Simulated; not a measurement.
The numbers below are computed, except where a source is named.
All-electron atom: Lv I in [Rn] 5f14 6d10 7s2 7p4 (a chosen configuration; the ground configuration is not known). Code: a radial shooting solver on a logarithmic mesh with Libxc functionals. Model: scalar-relativistic Kohn-Sham, exchange-only r2SCAN, spin-polarised, spherical densities, finite nucleus; open shells are filled with parallel spins first (spin-orbit coupling, left out, can overturn this in heavy ions); meta-GGA in the generalised Kohn-Sham scheme; Fermi nuclear charge, rms radius 6.12 fm (estimated from 0.836 A^(1/3) + 0.57 fm).

Radial electron density D(r) = 4 pi r^2 rho(r):

r (bohr)  D(r) (e/bohr)  spin D(r)
0.001141          95.53  -0.000426
0.001338          108.6  -0.000464
0.001571          122.3  -0.000491
0.001843          136.3  -0.000502
0.002163          150.0  -0.000486
0.002538          162.9  -0.000430
0.002979          174.0  -0.000314
0.003496          182.6  -0.000116
0.004102          187.7   0.000196
0.004814          188.8   0.000658
0.005695          185.3    0.00135
0.006683          178.1    0.00225
0.007842          168.7    0.00344
0.009203          159.7    0.00492
0.0108            154.3    0.00666
0.01267           156.0    0.00857
0.01487           167.1     0.0104
0.01745           187.3     0.0117
0.02048           212.5     0.0120
0.02404           235.1     0.0106
0.02821           246.4    0.00727
0.03337           240.5    0.00213
0.03916           220.9   -0.00263
0.04595           200.4   -0.00452
0.05392           194.5   -0.00114
0.06328           209.9    0.00718
0.07426           235.4     0.0155
0.08714           246.9     0.0166
0.1023            228.9    0.00786
0.12              193.0   -0.00182
0.1408            170.4    0.00176
0.1666            178.5     0.0201
0.1955            194.1     0.0286
0.2294            181.9     0.0125
0.2692            138.5   -0.00346
0.3159            96.12     0.0177
0.3708            80.75     0.0564
0.4351            84.04     0.0461
0.5106            81.88   -0.00902
0.5992            66.86   -0.00770
0.7031            48.79     0.0906
0.8251            35.98      0.168
0.9761            27.75     0.0897
1.145             21.51    -0.0656
1.344             15.68    -0.0869
1.577             10.73      0.144
1.851             7.106      0.528
2.172             4.683      0.849
2.549             3.100      0.950
2.992             2.025      0.825
3.511             1.254      0.576
4.12             0.7032      0.325
4.873            0.3289      0.138
5.719            0.1336     0.0451
6.711           0.04473    0.00975
7.876           0.01216   0.000741
9.242          0.002648  -0.000342
10.85         0.0004554  -0.000155

D(r) has 5 maxima, at r = 0.00463, 0.0291, 0.0858, 0.202, 0.460 bohr, and minima at 0.0113, 0.0522, 0.145, 0.377 bohr, inside which lie 1.76, 10.45, 30.12, 62.66 electrons.

Cost: the calculation behind this needed 0.33 s of wall time on one thread of Arm Neoverse V2. The host was shared with other jobs.
